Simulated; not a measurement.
Reactions of `C[SiH](O)[SeH]`.

Computed with an electronic-structure code on PBE0-D4/def2-TZVP structures; ΔE is electronic, products minus reactants. CCSD(T)/CBS is the MP2 limit (def2-TZVPP, def2-QZVPP) plus CCSD(T) − MP2 in def2-TZVPP, frozen cores. This one scheme is used for every species. Functionals use def2-TZVPP. No spin–orbit coupling; open shells (•) take unrestricted orbitals. def2 core potentials past Kr. For I, Se outer-core shells are correlated without core-valence functions, which leaves a few kJ/mol of doubt a bond. Scalar relativity is left out up to krypton. Each species was taken in one conformer, which may not be the lowest.

```csv
reaction,CCSD(T)/CBS(def2) (kJ/mol)
`C[SiH](O)[SeH]` + `OC=S` → `OC(=S)[SeH]` + `C[SiH2]O`,?
`C[SiH](O)[SeH]` + CH₄ → `C[SeH]` + `C[SiH2]O`,135
`C[SiH](O)[SeH]` + HI → `C[SiH](O)I` + H₂Se,-24
`C[SiH](O)[SeH]` + NH₃ → `C[SiH](N)[SeH]` + H₂O,47
`C[SiH](O)[SeH]` + `C[SiH](N)S` → `CN[SiH](C)S` + `O[SiH2][SeH]`,?
`C[SiH](O)[SeH]` + H₂O → `C[SiH](O)O` + H₂Se,-36
`C[SiH](O)[SeH]` → `[SeH]`• + `C[SiH]O`•,378
`C[SiH](O)[SeH]` + H₂S → `C[SiH](S)[SeH]` + H₂O,38
`C[SiH](O)[SeH]` → `[OH]`• + `C[SiH][SeH]`•,553
`C[SiH](O)[SeH]` + HCl → `C[SiH](Cl)[SeH]` + H₂O,?
```

Question: Fill in the missing values. (Estimate.)

Answer: the program gave: `C[SiH](O)[SeH]` + `OC=S` → `OC(=S)[SeH]` + `C[SiH2]O`: +86.7 kJ/mol; `C[SiH](O)[SeH]` + `C[SiH](N)S` → `CN[SiH](C)S` + `O[SiH2][SeH]`: +97.4 kJ/mol; `C[SiH](O)[SeH]` + HCl → `C[SiH](Cl)[SeH]` + H₂O: -2.1 kJ/mol.

Largest T1 diagnostic: 0.018, for `OC=S`.

Wall-clock times of runs on species here (2 to 14 atoms): PBE0-D4/def2-TZVPP single point (24 runs), 0.2 to 5.5 s each; MP2/def2-QZVPP single point (13 runs), 9.5 to 37 s each; PBE0-D4/def2-TZVP relaxation (24 runs), 0.6 to 41 s each; PBE0-D4/def2-TZVP vibrational analysis (20 runs), 0.8 s to 4.4 min each. They ran on 2 to 4 threads of various AMD EPYC, Arm Neoverse and Intel Xeon processors (where recorded). Some hosts were shared with other jobs. The program was a development build.
